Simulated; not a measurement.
[V(NH3)4(mal)]+ (C₃H₁₄N₄O₄V⁺). Total charge 1; triplet. Geometry PBE-D4/def2-SVP; atoms count from 1.

```xyz
26

V    -0.499   -0.061   -0.010
N     0.669    0.312    1.816
H     0.205    0.373    2.734
H     1.201    1.196    1.708
H     1.395   -0.423    1.913
N    -1.537   -0.426   -1.888
H    -1.083   -1.259   -2.296
H    -1.267    0.357   -2.505
H    -2.553   -0.556   -1.997
O     0.755   -1.345   -0.591
C     2.061   -1.065   -0.382
O     2.737   -1.652    0.441
C     2.546    0.147   -1.187
C     1.772    1.381   -0.703
O     2.274    2.301   -0.086
O     0.443    1.290   -0.931
H     2.337   -0.018   -2.263
H     3.626    0.297   -1.018
N    -1.948    1.500    0.611
H    -2.078    1.691    1.615
H    -2.898    1.477    0.210
H    -1.495    2.344    0.222
N    -1.570   -1.706    1.026
H    -0.907   -2.486    0.883
H    -2.469   -2.023    0.634
H    -1.719   -1.647    2.044
```

Single mean-field runs in def2-TZVP are fitted with def2-universal-jkfit.

(1) Estimate the Mulliken populations from the PBE0/def2-TZVP orbitals of the program.

(2) Where does the spin sit?

(3) And the Mayer bond orders between heavy atoms (over 0.3)?

Results:

(1) 
```json
{"atom": "V1", "charge (e)": "0.70", "spin (α − β)": "2.19", "d electrons": "3.39"}
{"atom": "N2", "charge (e)": "-0.62", "spin (α − β)": "-0.04", "d electrons": "–"}
{"atom": "H3", "charge (e)": "0.28", "spin (α − β)": "0.00", "d electrons": "–"}
{"atom": "H4", "charge (e)": "0.31", "spin (α − β)": "0.00", "d electrons": "–"}
{"atom": "H5", "charge (e)": "0.32", "spin (α − β)": "0.00", "d electrons": "–"}
{"atom": "N6", "charge (e)": "-0.60", "spin (α − β)": "-0.05", "d electrons": "–"}
{"atom": "H7", "charge (e)": "0.31", "spin (α − β)": "0.01", "d electrons": "–"}
{"atom": "H8", "charge (e)": "0.31", "spin (α − β)": "0.01", "d electrons": "–"}
{"atom": "H9", "charge (e)": "0.28", "spin (α − β)": "0.00", "d electrons": "–"}
{"atom": "O10", "charge (e)": "-0.43", "spin (α − β)": "-0.03", "d electrons": "–"}
{"atom": "C11", "charge (e)": "0.23", "spin (α − β)": "0.01", "d electrons": "–"}
{"atom": "O12", "charge (e)": "-0.29", "spin (α − β)": "-0.01", "d electrons": "–"}
{"atom": "C13", "charge (e)": "-0.11", "spin (α − β)": "0.00", "d electrons": "–"}
{"atom": "C14", "charge (e)": "0.23", "spin (α − β)": "0.01", "d electrons": "–"}
{"atom": "O15", "charge (e)": "-0.29", "spin (α − β)": "0.00", "d electrons": "–"}
{"atom": "O16", "charge (e)": "-0.43", "spin (α − β)": "-0.03", "d electrons": "–"}
{"atom": "H17", "charge (e)": "0.15", "spin (α − β)": "0.00", "d electrons": "–"}
{"atom": "H18", "charge (e)": "0.16", "spin (α − β)": "0.00", "d electrons": "–"}
{"atom": "N19", "charge (e)": "-0.64", "spin (α − β)": "-0.03", "d electrons": "–"}
{"atom": "H20", "charge (e)": "0.28", "spin (α − β)": "0.00", "d electrons": "–"}
{"atom": "H21", "charge (e)": "0.28", "spin (α − β)": "0.00", "d electrons": "–"}
{"atom": "H22", "charge (e)": "0.32", "spin (α − β)": "0.00", "d electrons": "–"}
{"atom": "N23", "charge (e)": "-0.64", "spin (α − β)": "-0.03", "d electrons": "–"}
{"atom": "H24", "charge (e)": "0.32", "spin (α − β)": "0.00", "d electrons": "–"}
{"atom": "H25", "charge (e)": "0.28", "spin (α − β)": "0.00", "d electrons": "–"}
{"atom": "H26", "charge (e)": "0.28", "spin (α − β)": "0.00", "d electrons": "–"}
```
Mulliken values depend strongly on the basis.

(2) Summed by element: V 2.19, N -0.16, H 0.04, O -0.08, C 0.01, of 2 unpaired in all. Largest on single atoms: V1 2.19, N6 -0.05, N2 -0.04.

(3) V1–N2 0.47 (2.20 Å); V1–N6 0.45 (2.18 Å); V1–O10 0.86 (1.89 Å); V1–O16 0.86 (1.89 Å); V1–N19 0.38 (2.22 Å); V1–N23 0.38 (2.22 Å); O10–C11 1.12 (1.35 Å); C11–O12 2.07 (1.22 Å); C11–C13 0.97 (1.53 Å); C13–C14 0.97 (1.53 Å); C14–O15 2.08 (1.22 Å); C14–O16 1.12 (1.35 Å).
